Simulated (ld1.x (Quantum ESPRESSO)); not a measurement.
**Np (Z = 93) ultrasoft: all-electron and pseudo phase curves**

* Element: Np (Z = 93)
* Generator: ld1.x (Quantum ESPRESSO) 7.5
* Type: ultrasoft
* Functional: PW91
* Relativity: fully relativistic
* Frozen core: [Rn]
* Valence charge: 7
* Reference configuration: 5f4 6d0 7s0 7p0 (charge +3)
* Partial waves: 7s (bound, empty): rcut 2.85, rcutus 3.05 bohr; 7s channel at 0.05 Ry: rcut 2.85, rcutus 3.05 bohr; 7p (bound, empty): rcut 3.10, rcutus 4.30 bohr; 7p channel at -0.3 Ry: rcut 3.10, rcutus 4.30 bohr; 6d (bound, empty): rcut 3.40, rcutus 3.70 bohr; 6d channel at 0.75 Ry: rcut 3.40, rcutus 3.70 bohr; 5f (bound): rcut 1.15, rcutus 1.40 bohr; 5f channel at 1.75 Ry: rcut 1.15, rcutus 1.40 bohr
* Local potential: all-electron potential smoothed inside 3.75 bohr (lloc = -1)
* Core correction: none
* Augmentation charge: PSQ, radius 0.80 bohr

Open shells are filled in proportion to 2j + 1 (rel_dist='average').

The phase is arctan(r·u′/u) with u = r·R(r), unwrapped; energies in Ry, scanned from -4 to 5 Ry. A pole is an energy at which the radial function vanishes at the test radius. The pseudo phase is shifted by a multiple of π to meet the all-electron one at the reference energy, and phase errors are pseudo minus all-electron; the curves can meet again beyond the range given. Levels narrower than the energy grid can be missing from the lists of poles.

Task: For each channel, where are the poles, and over which energies does the pseudopotential scatter like the atom?

Result:

```csv
channel,radius (bohr),reference energy (Ry),"poles, all-electron","poles, pseudo",unbroken range about the reference energy with phases within 0.05 rad,phase error 1 Ry above the reference energy (rad)
s,4.65,-1.64,"-1.41, 1.31","-1.41, 1.30",below 2.9,-0.000
p1/2,4.65,-1.30,"-0.90, 1.94","-2.00, -0.90, 1.97",-1.9 to 3.1,-0.000
d3/2,4.65,-1.70,"-1.64, 0.48, 3.79","-1.64, 0.49, 4.87",below -0.8,+0.121
d5/2,4.65,-1.63,"-1.56, 0.57, 3.92","-1.56, 0.57",below -0.8,+0.112
f5/2,4.65,-2.02,"-2.01, -0.02, 2.43","-2.01, 0.12, 2.48",below -1.0,+0.051
f7/2,4.65,-1.95,"0.00, 2.47","0.13, 2.52",below -1.0,+0.074
```

The ghost test of this file was not conclusive. Its overlap operator is not positive definite in a basis up to 400 Ry (lowest eigenvalue p1/2 -61.02, p3/2 -13.57), so the file is unfit for use: the generalised eigenproblem breaks down once the basis is large enough, and its test numbers describe a broken file.

Phases in the d5/2 channel:

```
E (Ry)  all-electron  pseudo
 -4.00         1.441   1.441
 -3.76         1.435   1.435
 -3.52         1.427   1.428
 -3.28         1.419   1.419
 -3.04         1.408   1.409
 -2.80         1.395   1.395
 -2.56         1.376   1.377
 -2.32         1.350   1.351
 -2.08         1.302   1.304
 -1.84         1.143   1.148
 -1.60        -1.475  -1.475
 -1.36        -1.751  -1.747
 -1.12        -1.868  -1.859
 -0.88        -2.054  -2.029
 -0.64        -2.650  -2.542
 -0.40        -3.993  -3.906
 -0.16        -4.437  -4.418
  0.08        -4.584  -4.578
  0.32        -4.659  -4.657
  0.56        -4.710  -4.710
  0.80        -4.751  -4.751
  1.04        -4.791  -4.790
  1.28        -4.838  -4.833
  1.52        -4.907  -4.891
  1.76        -5.043  -4.985
  2.00        -5.505  -5.193
  2.24        -7.043  -5.923
  2.48        -7.541  -7.143
  2.72        -7.679  -7.509
  2.96        -7.745  -7.639
  3.20        -7.785  -7.704
  3.44        -7.813  -7.745
  3.68        -7.835  -7.773
  3.92        -7.854  -7.793
  4.16        -7.871  -7.810
  4.40        -7.889  -7.824
  4.64        -7.908  -7.835
  4.88        -7.931  -7.846
```

The run behind this took 2.7 s on one thread (processor not recorded).
